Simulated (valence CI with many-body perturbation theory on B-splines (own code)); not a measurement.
## Cn⁹⁺: what the settings do

Computed by configuration interaction combined with many-body perturbation theory (CI+MBPT): three valence electrons over a frozen Dirac-Fock core [Rn] 5f14, a basis of 6 s, 6 p, 5 d, 5 f, 1 g functions for each j, with the one-electron correlation potential Σ1 (screened to all orders), the two-electron term Σ2, the three-electron term Σ3, Breit, model QED; selected single and double excitations, second order for the rest, scaled by the run's own slope (own B-spline code, finite nucleus).

No measured spectrum was set against this ion. As an estimate, terms of the open shell hold to 2 to 4 % of their energy, and close levels can change places. Only levels of the ground parity were solved; by the run's estimate the other parity begins above the list, which can be wrong where configurations are misplaced. The start configuration was taken from a lighter ion of the sequence.

The reference run has the lowest level (6d3/2^3) J=3/2 and an ionisation energy of 136.310 eV. Its largest variational space holds 3453 state functions.

Levels are named by their leading jj configuration (3d3/2^4 stands for four electrons in 3d with j = 3/2), which in mixed levels can hold well under half, so a name can repeat and another be missing. Letters in brackets count levels of one name in rising energy.

Changed runs:
A. Davidson tolerance 2e-05 → 0.0003
B. Breit term on → off
C. logarithmic knot step 0.27 → 0.33
D. start configuration 6d3 → 7d3 (bad on purpose)

Excitation energies of the reference run in cm⁻¹, and shifts in cm⁻¹:

| Level | Reference | A | B | C |
| --- | --- | --- | --- | --- |
| (6d3/2^2 6d5/2) J=5/2 [a] | 31310 | 0 | +469 | -3.8 |
| (6d3/2^2 6d5/2) J=3/2 | 37231 | 0 | +441 | -3.9 |
| (6d3/2^2 6d5/2) J=7/2 | 40975 | 0 | +504 | -4.4 |
| (6d3/2^2 6d5/2) J=1/2 | 41769 | 0 | +453 | -4.1 |
| (6d3/2^2 6d5/2) J=9/2 | 42442 | 0 | +485 | -4.3 |
| (6d3/2^2 6d5/2) J=5/2 [b] | 62050 | 0 | +535 | -5.1 |
| (6d3/2 6d5/2^2) J=7/2 [a] | 72258 | 0 | +922 | -7.9 |
| (6d3/2 6d5/2^2) J=9/2 | 76423 | 0 | +962 | -8.2 |
| (6d3/2 6d5/2^2) J=3/2 [a] | 80304 | 0 | +917 | -8.1 |
| (6d3/2 6d5/2^2) J=1/2 | 81351 | 0 | +919 | -8.3 |
| (6d3/2 6d5/2^2) J=11/2 | 86309 | 0 | +966 | -8.6 |
| (6d3/2 6d5/2^2) J=5/2 [a] | 86323 | 0 | +874 | -8.1 |
| Ionisation energy (eV) | 136.310 | 0 | +0.074 | -0.006 |

No effect on these energies: A.

Run D: It gave no result: the start configuration must fill the lowest shells above the core. The program said: "7d is not the lowest shell of its kind above the core".

Time and hardware: 4 of the runs behind this took 46 to 55 s of wall time each, on one thread of Intel Xeon 6975P-C (Granite Rapids). The hosts were shared with other jobs.
